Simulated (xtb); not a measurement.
xtb input (GFN-FF):

```bash
xtb mol.xyz --gfnff --opt tight --chrg 0 --uhf 1
```
mol.xyz:
```
2

Si    -0.00000000    -0.00000000    -1.14275119
Cl     0.00000000     0.00000000     0.94108922
```

End of the output:

```
         :::::::::::::::::::::::::::::::::::::::::::::::::::::
         ::                     SUMMARY                     ::
         :::::::::::::::::::::::::::::::::::::::::::::::::::::
         :: total energy              -0.079408403961 Eh    ::
         :: gradient norm              0.000388832430 Eh/a0 ::
         ::.................................................::
         :: bond energy               -0.079990499266 Eh    ::
         :: angle energy               0.000000000000 Eh    ::
         :: torsion energy             0.000000000000 Eh    ::
         :: repulsion energy           0.006256118841 Eh    ::
         :: electrostat energy        -0.005056272568 Eh    ::
         :: dispersion energy         -0.000617750967 Eh    ::
         :: HB energy                  0.000000000000 Eh    ::
         :: XB energy                  0.000000000000 Eh    ::
         :: bonded atm energy          0.000000000000 Eh    ::
         :: external energy            0.000000000000 Eh    ::
         :: add. restraining           0.000000000000 Eh    ::
         :: total charge               0.000000000000 e     ::
         :::::::::::::::::::::::::::::::::::::::::::::::::::::

           -------------------------------------------------
          |                Property Printout                |
           -------------------------------------------------

molecular dipole:
                 x           y           z       tot (Debye)
 q only:        0.000       0.000      -0.575       1.462
           -------------------------------------------------
          |                Geometry Summary                 |
           -------------------------------------------------

      molecular mass/u    :       63.5384363
   center of mass at/Å    :        0.0000000       0.0000000       0.0189176
  moments of inertia/u·Å² :        0.0000000E+00   0.6685574E+02   0.6685574E+02
rotational constants/cm⁻¹ :             Infinity   0.2521494E+00   0.2521494E+00

 * 1 selected distances

     #   Z          #   Z                                           value/Å
     0   0          0   0                                         0.0000000 (max)

 * 0 distinct bonds (by element types)

   Z      Z             #   av. dist./Å        max./Å        min./Å

optimized geometry written to: xtbopt.xyz

           -------------------------------------------------
          | TOTAL ENERGY               -0.079408403961 Eh   |
          | GRADIENT NORM               0.000388832430 Eh/α |
           -------------------------------------------------
########################################################################
[WARNING] Runtime exception occurred
-1- gfnff_setup: Could not read topology file.
########################################################################

------------------------------------------------------------------------
------------------------------------------------------------------------
 total:
 SCF:
 ANC optimizer:
```
